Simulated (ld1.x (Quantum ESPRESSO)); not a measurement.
curium: one change to an RRKJ potential, before and after

```json
{
 "Element": "curium (Cm)",
 "Generator": "ld1.x (Quantum ESPRESSO) 7.5",
 "Type": "norm-conserving RRKJ (Kleinman–Bylander form)",
 "Functional": "PBE",
 "Relativity": "non-relativistic",
 "Frozen core": "[Rn]",
 "Valence charge": "10",
 "Reference configuration": "5f7 6d1 7s1 7p1",
 "Partial waves": "7p (bound): rc 4.20 bohr; 6d (bound): rc 2.20 bohr; 5f (bound): rc 1.50 bohr; 7s (bound): rc 4.00 bohr",
 "Local potential": "the s channel",
 "Core correction": "a·sin(br)/r model core inside 1.55 bohr",
 "rho0": "0.005"
}
```

Change: all radii but the core radius scaled by about 1.36 (s 5.44, p 5.70, d 2.98, f 2.04 bohr).

Cutoffs: the cutoffs (Ry, on a coarse ladder) from which the occupation-weighted sum of valence levels, in a spherical-Bessel basis at the reference potential, stays within 10 and 1 mRy of its value at 400 Ry; they do not see the model core or the augmentation charge, which bear on the density cutoff. Errors are all-electron minus pseudo energies relative to the spin-unpolarised reference configuration.

Problem. What does the change do?

Solution. The potential gets softer (100 Ry and 140 Ry → 60 Ry and 80 Ry); the number of tests that count goes from 7 to 6; of the 6 tests that both files solve, the error grows in 4 and shrinks in 2 by more than 15 % and 0.3 meV (median size 68.7 → 57.4 meV); neither file shows a bound ghost at the reference potential, the only one tested. A larger radius leaves more room for a smooth pseudo-wave, so fewer plane waves are needed.

| quantity | base | changed |
| --- | --- | --- |
| cutoff, loose | 100 Ry | 60 Ry |
| cutoff, tight | 140 Ry | 80 Ry |
| loose cutoff by channel (10 mRy a level) | p 6 Ry, d 21 Ry, f 90 Ry, s 6 Ry | p 6 Ry, d 10 Ry, f 50 Ry, s 6 Ry |
| bound ghosts | none | none |
| tests counted (converged, no solver errors) | 7 of 7 | 6 of 7 |
| error for 5f7 6d1 7s2 7p0, meV [ΔE -2.17 eV] | -5.0 | -19 |
| error for 5f7 6d1 7s1 7p0, meV [ΔE 3.64 eV] | -1.5 | +4.9 |
| error for 5f7 6d1 7s0 7p0, meV [ΔE 14.30 eV] | -14 | -37 |
| error for 5f6 6d2 7s1 7p0, meV [ΔE 16.89 eV] | -880 | -141 |
| error for 5f7 6d0 7s0 7p0, meV [ΔE 34.01 eV] | -199 | -322 |
| error for 5f7 6d2 7s0 7p0, meV [ΔE 3.01 eV] | -123 | -77 |

Base: These tests converged, but a pseudo level misses the all-electron one widely, so the file describes the atom poorly there or has found another state: 5f6 6d2 7s1 7p0: 5f by 2.2 eV. Changed file: Tests not counted: 5f7 6d2 7s1 7p0 (pseudo-atom not self-consistent, printed error -698 eV).

Time and hardware: of two timed runs behind this, the shorter needed 2.6 s of wall time and the longer 3.6 s, on one thread (processor not recorded).
